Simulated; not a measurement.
Coulomb parameter of the 5f shell of the uranium ion U3+ in the model configuration [Rn] 5f2 7p1, as a second difference U = [E(n + 1) + E(n - 1) - 2 E(n)] / (1)^2 with all orbitals relaxed. "Bare": the charge of the atom changes with n. "Screened": the 7p shell takes up the change at fixed total charge, which measures U(5f,5f) + U(7p,7p) - 2 U(5f,7p). Method: Dirac Kohn-Sham, LDA (Slater exchange, Perdew-Wang correlation), spin-unpolarised, spherical densities, finite nucleus; open shells are shared between the two j in proportion to 2j + 1; Fermi nuclear charge, rms radius 5.8571 fm; computed with a radial shooting solver on a logarithmic mesh with Libxc functionals.

| case | configuration | E - E(n) (eV) |
|---|---|---|
| start | [Rn] 5f2 7p1 | 0.000 |
| bare +1 | [Rn] 5f3 7p1 | -25.571 |
| bare -1 | [Rn] 5f1 7p1 | 39.475 |
| screened +1 | [Rn] 5f3 | -11.569 |
| screened -1 | [Rn] 5f1 7p2 | 16.277 |

U(bare) = 13.904 eV, U(screened by 7p) = 4.708 eV.

Time and hardware: 5 timed runs behind this took 0.18 to 0.21 s of wall time each (median 0.19 s), on one thread (processor not recorded).
